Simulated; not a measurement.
Nb, 41 electrons, occupied as [Kr] 4d4 5s1. All-electron calculation, scalar-relativistic Kohn-Sham, BLYP, spin-polarised, spherical densities, point nucleus; open shells are filled with parallel spins first (spin-orbit coupling, left out, can overturn this in heavy ions). Program: a radial shooting solver on a logarithmic mesh with Libxc functionals.

Unscreened Slater integrals over Kohn-Sham orbitals (cm^-1). They are taken over the spin-up orbitals. Empty in this configuration: 5p.

integral    value
F0(4d,4d)   92555
F2(4d,4d)   44039
F4(4d,4d)   28017
F0(4d,5s)   64611
G2(4d,5s)   16999
F0(4d,4p)  112850
F2(4d,4p)   50660
G1(4d,4p)   60702
G3(4d,4p)   36470
F0(4d,4s)  116400
G2(4d,4s)   41321
F0(4d,5p)   48074
F2(4d,5p)   14124
G1(4d,5p)  9191.9
G3(4d,5p)  6429.9
F0(5s,5s)   54740
F0(5s,4p)   69728
G1(5s,4p)  4389.8
F0(5s,4s)   70435
G0(5s,4s)  2707.1
F0(5s,5p)   43932
G1(5s,5p)   25533
F0(4p,4p)  151360
F2(4p,4p)   79280
F0(4p,4s)  159830
G1(4p,4s)  107810
F0(4p,5p)   50169
F2(4p,5p)  8101.5
G0(4p,5p)  1507.6
G2(4p,5p)  1876.7
F0(4s,4s)  170060
F0(4s,5p)   50486
G1(4s,5p)  2150.3
F0(5p,5p)   37831
F2(5p,5p)   19366

Derived for the open shells (J is the average intra-shell exchange parameter used in DFT+U). 4d: Racah B = F2/49 - 5 F4/441 = 581.1 cm^-1, C = 35 F4/441 = 2224 cm^-1, C/B = 3.83, F4/F2 = 0.636, J = (F2 + F4)/14 = 5147 cm^-1.

Run time: the run behind this took 0.19 s on one thread (processor not recorded).
